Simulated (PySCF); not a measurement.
Input for PySCF:
```python
from pyscf import gto, scf, solvent

mol = gto.M(
    atom='''
N    -1.179342   -0.176333    0.018981
N    -0.091704    0.304388   -0.081768
O     1.112165   -0.112049    0.054938
''',
    basis='aug-cc-pvdz',
    charge=-1,
    spin=1,
    verbose=4,
)

mf = scf.UHF(mol)
mf = mf.PCM()
mf.with_solvent.method = 'IEF-PCM'
mf.with_solvent.eps = 35.688
mf.with_solvent.lebedev_order = 41
mf.kernel()
```

Q: What does this run give for the total energy, Mulliken (on the basis functions themselves) charges in atom order, nuclear repulsion energy, HOMO energy?

A: 
The total energy is -183.7988 Eh. The Mulliken (on the basis functions themselves) charges in atom order is N1 -0.29, N2 0.26, O3 -0.97. The nuclear repulsion energy comes out as 57.7833 Eh. The HOMO energy is -8.52 eV.

These values belong to the state on which the SCF converged, which isn't shown to be the lowest.
